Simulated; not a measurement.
System: C4H8Cl2, net charge 0, singlet state. SMILES: C[C@H](Cl)CCCl

Atoms: C1, C2, C3, C4, Cl5, Cl6, H7, H8, H9, H10, H11, H12, H13, H14. Bonds: C1-C2, C1-H7, C1-H8, C1-H9, C2-C3, C2-Cl6, C2-H10, C3-C4, C3-H11, C3-H12, C4-Cl5, C4-H13, C4-H14.

Optimised bond lengths (Å) and angles (degrees) at several levels: SVWN5/def2-TZVP with the program; B3LYP-D3(BJ)/def2-TZVP with the program; wB97X-V/def2-TZVP with the program.

| coordinate | SVWN5/def2-TZVP | B3LYP-D3(BJ)/def2-TZVP | wB97X-V/def2-TZVP |
|---|---|---|---|
| C1-C2 | 1.497 | 1.515 | 1.518 |
| C1-H7 | 1.104 | 1.093 | 1.095 |
| C1-H8 | 1.100 | 1.089 | 1.092 |
| C1-H9 | 1.102 | 1.091 | 1.094 |
| C2-C3 | 1.503 | 1.520 | 1.522 |
| C2-Cl6 | 1.796 | 1.828 | 1.802 |
| C2-H10 | 1.104 | 1.088 | 1.091 |
| C3-H11 | 1.107 | 1.094 | 1.097 |
| C2-C1-H7 | 109.8 | 109.4 | 109.5 |
| C2-C1-H8 | 111.3 | 111.0 | 110.9 |
